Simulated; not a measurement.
Cu(CO)(CN) (CuC2NO). Charge 0, multiplicity 3. Geometry PBE0-D4/def2-SVP, that of the neutral singlet; atoms count from 1.

Cartesian coordinates in Å:
```
Cu 0.007 0.022 -0.008
C 0.723 0.946 -1.430
O 1.162 1.500 -2.307
C -0.720 -0.936 1.427
N -1.173 -1.532 2.318
```

At PBE0-D4/def2-TZVP a singlet of charge 0 lies 3.84 eV below the triplet at the same geometry.

Estimate the Mulliken populations from the PBE0/def2-TZVP orbitals of the program.


```
atom  charge (e)  spin (α − β)  d electrons
 Cu1        0.30          1.28         9.30
  C2       -0.03          0.46            –
  O3       -0.04          0.20            –
  C4       -0.20          0.01            –
  N5       -0.03          0.05            –
```
Mulliken values depend strongly on the basis.

Where does the spin sit?

Summed by element: Cu 1.28, C 0.46, O 0.20, N 0.05, of 2 unpaired in all. Largest on single atoms: Cu1 1.28, C2 0.46, O3 0.20.

And the Mayer bond orders between heavy atoms (over 0.3)?

Cu1–C2 1.00 (1.84 Å); Cu1–C4 0.83 (1.87 Å); C2–O3 2.25 (1.13 Å); C4–N5 2.93 (1.16 Å).
